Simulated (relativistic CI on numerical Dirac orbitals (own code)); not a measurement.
Line list: Forbidden lines, Mt XIX

Computed by Dirac-Coulomb-Breit CI, KLI orbitals optimised for each configuration, model QED (radiative potential, 1s self-energy scaled to tabulated hydrogen-like ionisation energies), unscaled Slater integrals (own radial code, finite nucleus).

Configuration list (outside the closed core [Xe] 4f14 5d10): 5f⁵6s²6p⁶, 5f⁶6s6p⁶, 5f⁶6s²6p⁵, 5f⁴6s²6p⁶7s, 5f⁵6s6p⁶7s, 5f⁴6s²6p⁶8s, 5f⁷6p⁶, 5f⁸6p⁵, 5f³6s²6p⁶7s², 5f²6s²6p⁶7s²8s. Double excitations out of closed p, d and f shells are left out; levels of such configurations are missing from the list, as are those of other unlisted configurations, and high levels can miss mixing partners.

| λ vac (nm) | Lower | Upper | Type | A (s⁻¹) | log gf |
| --- | --- | --- | --- | --- | --- |
| 175.52 | 5f⁶6s²6p⁵ ⁴D°3/2 [1] | 5f⁶6s²6p⁵ ⁴F°5/2 [10] | M1 | 1.11e+02 | -6.51 |
| 178.31 | 5f⁶6s²6p⁵ ⁴D°3/2 [1] | 5f⁶6s²6p⁵ ⁶F°1/2 [9] | M1 | 3.49e+02 | -6.48 |
| 182.29 | 5f⁶6s²6p⁵ ⁶D°5/2 [2] | 5f⁶6s²6p⁵ ⁴F°7/2 [24] | M1 | 1.83e+03 | -5.14 |
| 199.00 | 5f⁶6s²6p⁵ ⁶D°1/2 [3] | 5f⁶6s²6p⁵ ⁴D°1/2 [26] | M1 | 3.06e+03 | -5.44 |
| 200.45 | 5f⁶6s²6p⁵ ⁶D°5/2 [2] | 5f⁶6s²6p⁵ ⁴G°7/2 [20] | M1 | 1.92e+02 | -6.03 |
| 203.79 | 5f⁶6s²6p⁵ ⁶D°5/2 [2] | 5f⁶6s²6p⁵ ⁸D°3/2 [18] | M1 | 3.31e+03 | -5.08 |
| 204.16 | 5f⁶6s²6p⁵ ⁸F°7/2 [5] | 5f⁶6s²6p⁵ ⁸F°5/2 [32] | M1 | 1.19e+03 | -5.35 |
| 217.91 | 5f⁶6s²6p⁵ ⁴F°3/2 [4] | 5f⁶6s²6p⁵ ⁴D°1/2 [26] | M1 | 5.36e+02 | -6.12 |
| 232.60 | 5f⁶6s²6p⁵ ⁶D°1/2 [3] | 5f⁶6s²6p⁵ ⁸D°3/2 [18] | M1 | 5.63e+02 | -5.74 |
| 233.06 | 5f⁶6s²6p⁵ ⁸F°7/2 [5] | 5f⁶6s²6p⁵ ⁸F°9/2 [29] | M1 | 8.62e+02 | -5.15 |
| 235.82 | 5f⁶6s²6p⁵ ⁸F°7/2 [5] | 5f⁶6s²6p⁵ ⁴H°7/2 [28] | M1 | 1.66e+02 | -5.96 |
| 244.37 | 5f⁶6s²6p⁵ ⁶D°5/2 [2] | 5f⁶6s²6p⁵ ⁶G°7/2 [15] | M1 | 1.64e+02 | -5.93 |
| 255.67 | 5f⁶6s²6p⁵ ⁸F°7/2 [5] | 5f⁶6s²6p⁵ ⁴F°7/2 [24] | M1 | 3.67e+02 | -5.54 |
| 258.86 | 5f⁶6s²6p⁵ ⁴F°3/2 [4] | 5f⁶6s²6p⁵ ⁸D°3/2 [18] | M1 | 1.28e+03 | -5.29 |
| 262.06 | 5f⁶6s²6p⁵ ⁴D°3/2 [1] | 5f⁶6s²6p⁵ ⁴F°3/2 [4] | M1 | 2.03e+03 | -5.08 |
| 264.75 | 5f⁶6s²6p⁵ ⁸F°9/2 [6] | 5f⁶6s²6p⁵ ⁸F°11/2 [30] | M1 | 2.26e+02 | -5.55 |
| 286.50 | 5f⁶6s²6p⁵ ⁸F°9/2 [6] | 5f⁶6s²6p⁵ ⁸F°9/2 [29] | M1 | 7.07e+02 | -5.06 |
| 295.86 | 5f⁶6s²6p⁵ ⁴D°3/2 [1] | 5f⁶6s²6p⁵ ⁶D°1/2 [3] | M1 | 2.13e+03 | -5.25 |
| 300.34 | 5f⁶6s²6p⁵ ⁸F°11/2 [8] | 5f⁶6s²6p⁵ ⁸F°11/2 [30] | M1 | 9.46e+02 | -4.81 |
| 317.87 | 5f⁶6s²6p⁵ ⁸F°9/2 [6] | 5f⁶6s²6p⁵ ⁶G°11/2 [25] | M1 | 1.16e+02 | -5.67 |
| 320.72 | 5f⁶6s²6p⁵ ⁶D°5/2 [2] | 5f⁶6s²6p⁵ ⁶D°3/2 [11] | M1 | 3.37e+02 | -5.68 |
| 328.47 | 5f⁶6s²6p⁵ ⁶G°13/2 [7] | 5f⁶6s²6p⁵ ⁶G°13/2 [27] | M1 | 7.67e+02 | -4.76 |
| 340.65 | 5f⁶6s²6p⁵ ⁴I°15/2 [12] | 5f⁶6s²6p⁵ ⁸G°15/2 [31] | M1 | 1.03e+03 | -4.54 |
| 341.85 | 5f⁶6s²6p⁵ ⁶D°5/2 [2] | 5f⁶6s²6p⁵ ⁴F°5/2 [10] | M1 | 2.72e+02 | -5.54 |
| 360.76 | 5f⁶6s²6p⁵ ⁴D°3/2 [1] | 5f⁶6s²6p⁵ ⁶D°5/2 [2] | M1 | 9.66e+02 | -4.95 |
| 398.40 | 5f⁶6s²6p⁵ ⁶D°1/2 [3] | 5f⁶6s²6p⁵ ⁶D°3/2 [11] | M1 | 4.52e+02 | -5.37 |
| 454.83 | 5f⁶6s²6p⁵ ⁶G°13/2 [7] | 5f⁶6s²6p⁵ ⁸G°13/2 [19] | M1 | 2.00e+02 | -5.06 |
| 473.45 | 5f⁶6s²6p⁵ ⁸F°11/2 [8] | 5f⁶6s²6p⁵ ⁸G°13/2 [19] | M1 | 1.41e+02 | -5.18 |
| 531.55 | 5f⁶6s²6p⁵ ⁴F°3/2 [4] | 5f⁶6s²6p⁵ ⁴F°5/2 [10] | M1 | 2.67e+02 | -5.17 |
| 635.19 | 5f⁶6s²6p⁵ ⁶D°5/2 [2] | 5f⁶6s²6p⁵ ⁸F°7/2 [5] | M1 | 2.24e+02 | -4.96 |

Terms are leading LS components. Brackets give the number of a level in order of energy, since labels repeat. The list gives strong lines, with weight on those to low levels, among the lowest 400 of 5754 levels, so that lines to higher ones, which can be the strongest, are missing. Levels whose partners in the same complex of configurations lie outside the list can be far off, and so can their lines. Rates are taken at the computed energies, electric ones in the length gauge.

At this charge energies of transitions that change n are usually good to better than 1 %, and those within a shell (Δn = 0) to a few per cent. Terms inside the open d or f shell come out 10 to 20 % too wide with unscaled integrals. The computed lowest level isn't the tabulated ground level, which NIST ASD gives as 5f5 6H°5/2.

LS names give the leading component of a level, which can be under half, so a name can repeat, a term be missing and a line seem to break the LS rules.

The run behind this took 6 s of wall time on one thread of Intel Xeon Platinum 8488C (Sapphire Rapids). The host was shared with other jobs, which can slow a run.
